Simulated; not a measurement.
Reactions of BrCl3Sn, SMILES `[Cl][Sn]([Cl])([Cl])[Br]`.

Gas-phase electronic energies from the program, PBE0-D4/def2-TZVP geometries. CCSD(T)/CBS adds triple-zeta CCSD(T) − MP2 to the extrapolated MP2 energy (def2 sets, frozen cores). This one scheme is used for every species. DFT in def2-TZVPP. Elements past krypton have def2 core potentials. For Br, Ge, In, Sn outer-core shells are correlated without core-valence functions, which leaves a few kJ/mol of doubt a bond. Scalar relativity is left out up to krypton. Each species was taken in one conformer, which may not be the lowest.

```json
{"reaction": "`[Cl][Sn]([Cl])([Cl])[Br]` → `ClBr` + `[Cl][Sn][Cl]`", "B2PLYP (eV)": "2.53", "MP2/CBS(def2) (eV)": "2.96", "CCSD(T)/CBS(def2) (eV)": "2.83"}
{"reaction": "`[Cl][Sn]([Cl])([Cl])[Br]` + `O[Si](O)(O)O` → `O[Si](O)(O)[O][Sn]([Cl])([Cl])[Cl]` + HBr", "B2PLYP (eV)": "0.60", "MP2/CBS(def2) (eV)": "0.61", "CCSD(T)/CBS(def2) (eV)": "0.55"}
{"reaction": "`[Cl][Sn]([Cl])([Cl])[Br]` + `[OH][Al]([SiH3])[SnH3]` → `[OH][Sn]([Cl])([Cl])[Br]` + `[SiH3][Al]([Cl])[SnH3]`", "B2PLYP (eV)": "0.32", "MP2/CBS(def2) (eV)": "0.32", "CCSD(T)/CBS(def2) (eV)": "0.30"}
{"reaction": "`[Cl][Sn]([Cl])([Cl])[Br]` + `C#CC[CH2][GeH3]` → `C#[C][Sn]([Cl])([Cl])[Cl]` + `[GeH3][CH2]CBr`", "B2PLYP (eV)": "1.13", "MP2/CBS(def2) (eV)": "1.15", "CCSD(T)/CBS(def2) (eV)": "1.12"}
{"reaction": "`[Cl][Sn]([Cl])([Cl])[Br]` + `C[SiH2][SnH3]` → `[Cl][SnH]([Cl])[Br]` + `C[SiH](Cl)[SnH3]`", "B2PLYP (eV)": "-0.20", "MP2/CBS(def2) (eV)": "-0.20", "CCSD(T)/CBS(def2) (eV)": "-0.20"}
{"reaction": "`[Cl][Sn]([Cl])([Cl])[Br]` + H₂ → `[Cl][SnH]([Cl])[Br]` + HCl", "B2PLYP (eV)": "0.57", "MP2/CBS(def2) (eV)": "0.73", "CCSD(T)/CBS(def2) (eV)": "0.63"}
{"reaction": "`[Cl][Sn]([Cl])([Cl])[Br]` + `[OH][In]([OH])[Cl]` → `[Cl][Sn]([Cl])([Cl])[Cl]` + `[OH][In]([OH])[Br]`", "B2PLYP (eV)": "-0.05", "MP2/CBS(def2) (eV)": "-0.03", "CCSD(T)/CBS(def2) (eV)": "-0.04"}
{"reaction": "`[Cl][Sn]([Cl])([Cl])[Br]` + `S[SiH]1CCO1` → `[SH][Sn]([Cl])([Cl])[Cl]` + `Br[SiH]1CCO1`", "B2PLYP (eV)": "-0.07", "MP2/CBS(def2) (eV)": "-0.08", "CCSD(T)/CBS(def2) (eV)": "-0.06"}
{"reaction": "`[Cl][Sn]([Cl])([Cl])[Br]` + `[CH3][GeH]([F])[NH]C(C)(C)C` → `CC(C)(C)[NH][Sn]([Cl])([Cl])[Cl]` + `[CH3][GeH]([F])[Br]`", "B2PLYP (eV)": "0.14", "MP2/CBS(def2) (eV)": "0.11", "CCSD(T)/CBS(def2) (eV)": "0.13"}
{"reaction": "`[Cl][Sn]([Cl])([Cl])[Br]` + `[SiH3][O][AlH][SiH3]` → `[SiH3][Sn]([Cl])([Cl])[Cl]` + `[SiH3][O][AlH][Br]`", "B2PLYP (eV)": "-1.24", "MP2/CBS(def2) (eV)": "-1.30", "CCSD(T)/CBS(def2) (eV)": "-1.21"}
```

Largest T1 diagnostic: 0.016, for `[OH][In]([OH])[Cl]`.

Wall-clock times of runs on species here (2 to 22 atoms): PBE0-D4/def2-TZVPP single point (29 runs), 0.05 to 11 s each on 2 to 6 threads, plus one NVIDIA H100 GPU for 4 of the runs; PBE0-D4/def2-TZVP relaxation (29 runs), 0.15 to 58 s each on 2 to 6 threads, plus one NVIDIA H100 GPU for 7 of the runs; CCSD(T)/def2-TZVPP single point (29 runs), 0.1 s to 4.4 min each on 2 to 6 threads, plus one NVIDIA H100 GPU for 9 of the runs; PBE0-D4/def2-TZVP vibrational analysis (18 runs), 0.15 s to 4.1 min each on 2 to 5 threads, plus one NVIDIA H100 GPU for 2 of the runs. They ran on various AMD EPYC, Arm Neoverse and Intel Xeon processors (where recorded). Some hosts and some GPUs were shared, and the program was a development build.
